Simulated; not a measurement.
Reactions of `C[Se][Hf]([Cl])([Cl])[Cl]`.

Gas-phase electronic energies from the program, PBE0-D4/def2-TZVP geometries. CBS: MP2 limit from def2 TZ/QZ plus the TZ coupled-cluster correction, frozen cores. This one scheme is used for every species. Functionals use def2-TZVPP. def2 core potentials past Kr. For Br, Ga, Hf, Se outer-core shells are correlated without core-valence functions, which leaves a few kJ/mol of doubt a bond. Scalar relativity is left out up to krypton. Each species was taken in one conformer, which may not be the lowest.

```tsv
reaction	CCSD(T)/CBS(def2) (kcal/mol)
`C[Se][Hf]([Cl])([Cl])[Cl]` + `CC(C)N` → `CC(C)[NH][Hf]([Cl])([Cl])[Cl]` + `C[SeH]`	3.5
`C[Se][Hf]([Cl])([Cl])[Cl]` + H₂S → `[SH][Hf]([Cl])([Cl])[Cl]` + `C[SeH]`	?
`C[Se][Hf]([Cl])([Cl])[Cl]` + HCl → `[Cl][Hf]([Cl])([Cl])[Cl]` + `C[SeH]`	-13.5
`C[Se][Hf]([Cl])([Cl])[Cl]` + `NBBr` → `CNBBr` + `[Cl][Hf]([Cl])([Cl])[SeH]`	6.0
`C[Se][Hf]([Cl])([Cl])[Cl]` + `CCNC` → `CC[N](C)[Hf]([Cl])([Cl])[Cl]` + `C[SeH]`	?
`C[Se][Hf]([Cl])([Cl])[Cl]` + `CBF` → `C[Se]BF` + `[CH3][Hf]([Cl])([Cl])[Cl]`	17.2
`C[Se][Hf]([Cl])([Cl])[Cl]` + `C[CH2][Ga]([OH])[OH]` → `C[CH](C)[Ga]([OH])[OH]` + `[Cl][Hf]([Cl])([Cl])[SeH]`	-0.4
```

(1) Fill in the missing values. (Estimate.)

Largest T1 diagnostic: 0.014, for `[SH][Hf]([Cl])([Cl])[Cl]`.

Answers

(1) The calculation gave: `C[Se][Hf]([Cl])([Cl])[Cl]` + H₂S → `[SH][Hf]([Cl])([Cl])[Cl]` + `C[SeH]`: +2.5 kcal/mol; `C[Se][Hf]([Cl])([Cl])[Cl]` + `CCNC` → `CC[N](C)[Hf]([Cl])([Cl])[Cl]` + `C[SeH]`: +3.2 kcal/mol.

Wall times of runs on species here (2 to 16 atoms): PBE0-D4/def2-TZVPP single point (18 runs), 0.2 to 67 s each on 2 to 5 threads, plus one NVIDIA H100 GPU for 3 of the runs; PBE0-D4/def2-TZVP vibrational analysis (16 runs), 1.5 s to 4.1 min each on 2 to 5 threads, plus one NVIDIA H100 GPU for 2 of the runs. They ran on various AMD EPYC, Arm Neoverse and Intel Xeon processors (where recorded). Some hosts and some GPUs were shared, and the program was a development build.
